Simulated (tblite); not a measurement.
Compound: C5H7OS2 (doublet state).
SMILES with atom numbers: `[CH2:1][S@@:2](=[O:3])[C@@H:4]1[CH2:5][CH:6]=[CH:7][S:8]1` (hydrogens: H9, H10 on C1; H11 on C4; H12, H13 on C5; H14 on C6; H15 on C7)

Structure optimised with GFN2-xTB, isolated species. This method treats the open shell by occupation alone, without spin polarisation.

Question: What internal coordinates does the optimisation give?

Answer: 
```csv
bond,length (bohr),order
C1–S2,3.205,single
S2=O3,2.767,double
S2–C4,3.798,single
C4–C5,2.854,single
C5–C6,2.822,single
C6=C7,2.506,double
C7–S8,3.315,single
C4–S8,3.370,single
C1–H9,2.026,single
C1–H10,2.026,single
C4–H11,2.048,single
C5–H12,2.071,single
C5–H13,2.071,single
C6–H14,2.033,single
C7–H15,2.027,single
```

Orders are formal, as drawn. A selection of angles:
```csv
angle,degrees
C1–S2–O3,108.7
C1–S2–C4,99.5
O3–S2–C4,102.7
S2–C4–C5,105.3
S2–C4–S8,108.0
C5–C4–S8,109.2
C4–C5–C6,106.7
C5–C6–C7,115.2
C6–C7–S8,114.1
C4–S8–C7,91.0
```

Dihedral angles: C1–S2–C4–C5 -156° (antiperiplanar); S2–C4–C5–C6 -96° (anticlinal); C4–C5–C6–C7 -14° (synperiplanar); C5–C6–C7–S8 1° (synperiplanar); C6–C7–S8–C4 10° (synperiplanar); S2–C4–S8–C7 97° (anticlinal).

C6 (carbon bonded to 2 C and H) is planar (angles 123.9°, 120.8° and 115.2°, sum 360.0°, 0.01 Å off the plane of its three neighbours). S2 (sulfur bonded to 2 C and O) is pyramidal (angles 108.7°, 102.7° and 99.5°, sum 310.9°, 0.70 Å off the plane of its three neighbours). The 5-membered ring C4–C5–C6–C7–S8 has internal angles of 91.0° to 115.2° (sum 536°, against 540° for a flat polygon); it is puckered, 0.09 Å rms from its mean plane, widest ring torsion 20°. The 3 C–C bonds span 1.326 Å (C6=C7, drawn double) to 1.510 Å (C4–C5, drawn single), a spread of 0.184 Å. C7 (carbon bonded to C, S and H) is planar (angles 128.3°, 117.6° and 114.1°, sum 360.0°, 0.01 Å off the plane of its three neighbours). C1 (carbon bonded to S and 2 H) has angles 119.7°, 119.3° and 116.9°, sum 355.8°, 0.15 Å off the plane of its three neighbours. Of the pairs four or more bonds apart, O3···H12 is among the closest relative to their van der Waals radii: 2.25 Å, 83 % of the sum of Bondi's values.

Point group: C1 (no symmetry element, even within 0.4 Å). Its GFN2-xTB frequencies are all real (lowest 31 cm⁻¹). Torsions: H–C1–S2–O3 170° and 13°, C1–S2–C4–C5 -156°, S2–C4–C5–C6 -96°, C4–C5–C6–C7 -14°, C6–C7–S8–C4 10°, S2–C4–S8–C7 97°.

One conformer stands for the species.

These are computed values.

Wall time of the runs with 15 atoms in the input: GFN2-xTB harmonic vibrations run, 0.48 s; GFN2-xTB geometry optimisation, 0.78 s. They ran on one thread of Arm Neoverse V2. Each time covers all that its run computed. The hosts were shared, so the times are rough.
